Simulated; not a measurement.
Reactions of C₂H₈O₂Si₂, SMILES `C=C[Si](O)(O)[SiH3]`.

Program: an electronic-structure code. Geometries: PBE0-D4/def2-TZVP. ΔE: electronic, gas phase. CCSD(T)/CBS adds triple-zeta CCSD(T) − MP2 to the extrapolated MP2 energy (def2 sets, frozen cores). This one scheme is used for every species. One conformer a species, not always the lowest.

```tsv
reaction	CCSD(T)/CBS(def2) (kcal/mol)
`C=C[Si](O)(O)[SiH3]` → `C=C[SiH3]` + `O[Si]O`	?
`C=C[Si](O)(O)[SiH3]` + H₂ → `C=C[SiH](O)O` + SiH₄	-6.9
`C=C[Si](O)(O)[SiH3]` + CH₄ → `C[Si](O)(O)[SiH3]` + `C=C`	3.5
`C=C[Si](O)(O)[SiH3]` + `CCCC` → `C=CC(C)CC` + `O[SiH](O)[SiH3]`	8.3
```

Fill in the missing values. (Estimate.)

The calculation gave: `C=C[Si](O)(O)[SiH3]` → `C=C[SiH3]` + `O[Si]O`: +31.6 kcal/mol.

Largest T1 diagnostic: 0.015, for `O[Si]O`.

Wall-clock times of runs on species here: PBE0-D4/def2-TZVP vibrational analysis (9 runs), 0.15 s to 3.1 min each. They ran on 2 to 4 threads of AMD EPYC 7R13 or Arm Neoverse V2 (where recorded), plus one NVIDIA H100 GPU for one of the runs. Some shared hosts and GPUs; development build.
